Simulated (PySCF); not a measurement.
Computed at M06-2X/def2-TZVP // PBE0-D3(BJ)/def2-SVP with PySCF (density fitting, grid level 3). Enthalpies at 298.15 K use unscaled GFN2-xTB harmonic frequencies. These were taken at the GFN2-xTB minima.

Question: Rank by C–C bond dissociation enthalpy (kJ/mol), weakest such bond computed, lowest first.
A. ethylboronic acid, `CCB(O)O` (C2H7BO2)
B. ethyltrichlorosilane, `CC[Si](Cl)(Cl)Cl` (C2H5Cl3Si)
C. `CC1=CCC1` (C5H8)
D. `FC(F)(F)C(F)(F)Cl` (C2ClF5)
E. `C#C[C@H](C)Cl` (C4H5Cl)
F. 1,1,2-trifluorobuta-1,3-diene, `C=CC(F)=C(F)F` (C4H3F3)

Answer: E (331), A (350), B (372), D (387), C (437), F (517).

Sites or products: 3-chloro-1-butyne: `C#C[CH]Cl` + CH3•; chloropentafluoroethane: `F[C](F)F` + `F[C](F)Cl`; `CC1=CCC1` (C5H8): CH3• + `[C]1=CCC1`; ethylboronic acid: CH3• + `[CH2]B(O)O`; ethyltrichlorosilane: CH3• + `[CH2][Si](Cl)(Cl)Cl`; 1,1,2-trifluorobuta-1,3-diene: `[CH]=C` + `F[C]=C(F)F`.

Others at the same level:
```jsonl
{"molecule": "CC(C)[SiH3] (C3H10Si)", "C–C bond dissociation enthalpy (kJ/mol), weakest such bond computed": "352"}
{"molecule": "butyramide, CCCC(N)=O (C4H9NO)", "C–C bond dissociation enthalpy (kJ/mol), weakest such bond computed": "355"}
{"molecule": "1,2,3-trifluoropropane, FCC(F)CF (C3H5F3)", "C–C bond dissociation enthalpy (kJ/mol), weakest such bond computed": "378"}
```

Run times: 9 timed runs behind this (inputs of 8 to 15 atoms) took 6.6 to 14 min of wall time each (median 8.4 min), on one thread of various Arm Neoverse processors. The hosts were shared with other jobs.
